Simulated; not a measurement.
Reactions of C6H12 (`CCC=C(C)C`).

Program: an electronic-structure code. Geometries: PBE0-D4/def2-TZVP. ΔE: electronic, gas phase. CBS: MP2 limit from def2 TZ/QZ plus the TZ coupled-cluster correction, frozen cores. This one scheme is used for every species. DFT in def2-TZVPP. One conformer a species, not always the lowest.

```tsv
reaction	r2SCAN-D4 (kJ/mol)
`CCC=C(C)C` → `CC(C)=C(C)C`	10
`CCC=C(C)C` + NH₃ → `CC(C)=CN` + `CC`	10
`CCC=C(C)C` → `C=CC(C)CC`	17
`CCC=C(C)C` → `C/C=C(/C)CC`	2
`CCC=C(C)C` + `C=CCS` → `C=CCSCC` + `C=C(C)C`	-7
`CCC=C(C)C` + H₂ → `C=C(C)C` + `CC`	-57
`CCC=C(C)C` + H₂ → `CC=C(C)C` + CH₄	-71
`CCC=C(C)C` + `B[SiH2]F` → `B[SiH](F)CC` + `C=C(C)C`	-37
```

Problem. Give the CCSD(T)/CBS values in the same order. (Estimate.)

Solution. The program gave: 12, 21, 10, 1, -6, -56, -68, -34 kJ/mol.

Largest T1 diagnostic: 0.012, for `B[SiH2]F`.

Wall times of runs on species here: PBE0-D4/def2-TZVP vibrational analysis (9 runs), 0.15 s to 3.7 min each. They ran on 2 to 4 threads of various AMD EPYC, Arm Neoverse and Intel Xeon processors (where recorded), plus one NVIDIA H100 GPU for one of the runs. Some shared hosts and GPUs; development build.
